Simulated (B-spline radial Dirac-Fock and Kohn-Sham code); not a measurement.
Elastic scattering of 20 keV electrons by atomic actinium

Level of theory: relativistic (Dirac) partial waves in the static field of the Dirac-Fock atom with Furness-McCarthy exchange, without polarisation or absorption potentials; a radial finite-basis atomic code.

| θ (°) | dσ/dΩ (a₀²/sr) | Sherman function |
| --- | --- | --- |
| 0 | 1150 | 0.000 |
| 10 | 1.91 | 0.002 |
| 20 | 0.239 | -0.003 |
| 30 | 0.0749 | -0.018 |
| 40 | 0.0315 | -0.009 |
| 50 | 0.0158 | 0.047 |
| 60 | 0.00894 | 0.124 |
| 70 | 0.00561 | 0.164 |
| 80 | 0.00392 | 0.109 |
| 90 | 0.00307 | -0.041 |
| 100 | 0.00272 | -0.218 |
| 110 | 0.00268 | -0.340 |
| 120 | 0.00281 | -0.378 |
| 130 | 0.00303 | -0.353 |
| 140 | 0.00328 | -0.295 |
| 150 | 0.00351 | -0.223 |
| 160 | 0.00369 | -0.148 |
| 170 | 0.00381 | -0.074 |
| 180 | 0.00385 | 0.000 |

The total elastic cross section is 3.07 a₀², the first transport cross section 0.0703 a₀² and the second, weighted with (3/2) sin²θ, 0.122 a₀². The mean deflection is ⟨1 − cos θ⟩ = 0.0229, and 0.62 % of the collisions scatter beyond 90°.

On this grid of angles the cross section has a minimum near 110°.

Phase shifts modulo π (rad) for κ = −1 to −5: 0.311, -1.364, 0.712, -0.031, -0.566.

Values without a named source are computed, but for edge energies of neutral atoms, which are taken from tables.
